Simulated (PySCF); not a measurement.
Isomers of C6H9FOSi and their computed core-level spectra.

Theory: delta-SCF UKS SCAN, pcX-2 on the ionised atom, pcseg-1 elsewhere, spin-free X2C (PySCF 2.14.0). Geometries: PBE0-D3(BJ)/def2-SVP; isolated species, one conformer each.

Line lists (1s up to Mg, 2p3/2 beyond; areas count atoms within a level, one atom standing for each set equivalent by bonding):
1. C 1s: 290.11 (area 1), 290.77 (area 1), 291.14 (area 1), 292.39 (area 1), 292.40 (area 1), 292.41 (area 1) eV; O 1s: 538.74 eV; F 1s: 692.28 eV; Si 2p3/2: 106.75 eV
2. C 1s: 289.67 (area 1), 290.54 (area 1), 290.88 (area 1), 291.85 (area 1), 292.09 (area 1), 292.16 (area 1) eV; O 1s: 537.60 eV; F 1s: 691.98 eV; Si 2p3/2: 107.10 eV
3. C 1s: 289.75 (area 1), 290.24 (area 1), 290.66 (area 1), 290.85 (area 1), 291.87 (area 1), 292.14 (area 1) eV; O 1s: 537.76 eV; F 1s: 691.78 eV; Si 2p3/2: 107.71 eV
4. C 1s: 289.97 (area 1), 290.20 (area 1), 290.51 (area 1), 290.66 (area 1), 292.22 (area 1), 293.98 (area 1) eV; O 1s: 537.82 eV; F 1s: 692.56 eV; Si 2p3/2: 107.17 eV

Structures:
A. `C=C[Si@@H](C#CCF)OC`
B. `C#C[C@@H]1COC[C@H](F)[SiH2]1`
C. `CC#C[Si@@H]1OCC[C@H]1F`
D. `CC#C[Si@@]1(F)CCCO1`

Match each list to its structure.

- 1 = B: another candidate has the same counts of sites, so positions decide. C 1s: 290.11 terminal alkyne carbon, 290.77 alkyne carbon, 291.14 sp3 carbon bound to silicon, 292.39 sp3 C–F carbon, 292.40 sp3 carbon bound to oxygen, 292.41 sp3 carbon bound to oxygen; O 1s: 538.74 cyclic ether oxygen; F 1s: 692.28 alkyl fluorine; Si 2p3/2: 106.75 SiH2 silicon.
- 2 = C: another candidate has the same counts of sites, so positions decide. C 1s: 289.67 alkyne carbon, 290.54 alkyne carbon, 290.88 ring CH2 carbon, 291.85 propargylic carbon, 292.09 sp3 carbon bound to oxygen, 292.16 sp3 C–F carbon; O 1s: 537.60 silyl ether oxygen; F 1s: 691.98 alkyl fluorine; Si 2p3/2: 107.10 oxygen-bound silicon.
- 3 = D: another candidate has the same counts of sites, so positions decide. C 1s: 289.75 alkyne carbon, 290.24 sp3 carbon bound to silicon, 290.66 alkyne carbon, 290.85 ring CH2 carbon, 291.87 propargylic carbon, 292.14 sp3 carbon bound to oxygen; O 1s: 537.76 silyl ether oxygen; F 1s: 691.78 silicon-bound fluorine; Si 2p3/2: 107.71 fluorine-bound silicon.
- 4 = A: another candidate has the same counts of sites, so positions decide. C 1s: 289.97 alkyne carbon, 290.20 alkene CH carbon, 290.51 alkyne carbon, 290.66 terminal =CH2 carbon, 292.22 methoxy carbon, 293.98 sp3 C–F carbon; O 1s: 537.82 silyl ether oxygen; F 1s: 692.56 alkyl fluorine; Si 2p3/2: 107.17 oxygen-bound silicon.

Spin–orbit and ligand-field terms were added within each 2p shell after the spin-free SCF. 5 of these hole states are spin-contaminated (⟨S²⟩ up to 0.87, against 0.75; counted from 0.85) and less certain.

Run times: 4 timed runs behind this (inputs of 18 atoms) took 2.3 to 3.9 min of wall time each, on one thread of AMD EPYC 7R43 or Arm Neoverse V1. The hosts were shared with other jobs.
